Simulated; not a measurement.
Neutral tellurium, configuration [Kr] 4d9 5s2 5p5 (not the ground configuration). Calculated with a radial shooting solver on a logarithmic mesh with Libxc functionals: Dirac Kohn-Sham, LDA (Slater exchange, Perdew-Wang correlation), spin-unpolarised, spherical densities, finite nucleus; open shells are shared between the two j in proportion to 2j + 1; Fermi nuclear charge, rms radius 4.7423 fm.

Spin-orbit splittings of the eigenvalues, e(l+1/2) - e(l-1/2), with zeta = 2 splitting/(2l+1) and mean radii in bohr:

2p: occ. 6; splitting (eV) 274.1; zeta (eV) 182.7; <r> j=l-1/2 0.1009; <r> j=l+1/2 0.1064
3p: occ. 6; splitting (eV) 51.09; zeta (eV) 34.06; <r> j=l-1/2 0.3125; <r> j=l+1/2 0.3240
3d: occ. 10; splitting (eV) 10.70; zeta (eV) 4.280; <r> j=l-1/2 0.2947; <r> j=l+1/2 0.2984
4p: occ. 6; splitting (eV) 9.961; zeta (eV) 6.640; <r> j=l-1/2 0.7960; <r> j=l+1/2 0.8242
4d: occ. 9; splitting (eV) 1.542; zeta (eV) 0.6168; <r> j=l-1/2 0.9455; <r> j=l+1/2 0.9570
5p: occ. 5; splitting (eV) 0.9644; zeta (eV) 0.6429; <r> j=l-1/2 2.429; <r> j=l+1/2 2.552

Timing: the run behind this took 0.16 s of wall time on one thread (processor not recorded).
